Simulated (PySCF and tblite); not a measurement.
Results of a calculation; reference values are marked as such.
# C₅H₁₁AlS, numbered as in [CH3:1][Al:2]1[CH2:3][CH2:4][CH2:5][CH2:6][S:7]1: conformational analysis

Geometries GFN2-xTB; weights from PBE0-D3(BJ)/pcSseg-1 energies and GFN2-xTB thermal corrections, with symmetry numbers and mirror pairs. Conformers within 3 kcal/mol (GFN2-xTB free energy) were kept, 10 at most. GIAO shieldings: PBE0/pcSseg-1. Shifts are against TMS (¹H), TMS (¹³C) at the same level. Codes: tblite and PySCF.

The 6-ring runs over atoms 2–3–4–5–6–7. Of a mirror pair one member is shown.

```
conformer                                                          shape   symmetry  E(GFN2) kcal/mol  E(DFT) kcal/mol  G(298.15 K) kcal/mol  weight %  dipole D
        1    6-ring half-chair (ring torsions 51, -86, 73, -31, 8, -18°)  C1 (pair)              0.00             0.00                  0.00      99.9      2.16
        2  6-ring twist-boat (ring torsions 73, -39, -49, 74, -30, -29°)  C1 (pair)              2.65             3.89                  4.14       0.1      2.20
```

Weights (%) against temperature:

| T (K) | 1 | 2 | S(mix) cal/mol/K |
| --- | --- | --- | --- |
| 250 | 100.0 | 0.0 | 1.38 |
| 273.15 | 100.0 | 0.0 | 1.39 |
| 298.15 | 99.9 | 0.1 | 1.39 |
| 323.15 | 99.8 | 0.2 | 1.40 |
| 373.15 | 99.6 | 0.4 | 1.43 |

Averaged shifts at 298.15 K. ¹H: 2.93 (H6, 2H), 1.93 (H4, 2H), 1.80 (H5, 2H), 0.84 (H3, 2H), 0.06 (H1, 3H) ppm. ¹³C: 38.9 (C5), 35.4 (C6), 31.2 (C4), 17.4 (C3), -7.5 (C1) ppm.

Coordinates of conformer 1 (Å):

```xyz
18

C    -3.203   -0.476   -0.921
Al   -1.283   -0.205   -0.527
C    -0.204    1.399    0.001
C     1.158    1.025    0.621
C     1.953    0.036   -0.240
C     1.609   -1.428    0.004
S    -0.013   -2.011   -0.660
H    -3.337   -1.380   -1.528
H    -3.645    0.359   -1.473
H    -3.806   -0.611   -0.018
H    -0.016    2.045   -0.871
H    -0.751    2.037    0.710
H     1.758    1.932    0.754
H     1.008    0.589    1.613
H     1.806    0.271   -1.298
H     3.019    0.148   -0.016
H     2.338   -2.068   -0.492
H     1.618   -1.654    1.071
```

Shifts are unscaled: against experiment ¹³C can be off by 15 ppm or more and ¹H by 0.8 ppm.

Search and properties took 3.4 min on 1 thread of Intel Xeon @ 2.50GHz (shared host) (rough), launched as `OMP_NUM_THREADS=1 python ens_run.py task.json out`.


Conformer gaps in pcSseg-1 on xTB geometries can be 2 kcal/mol off for S=O, P=O and other polar bonds.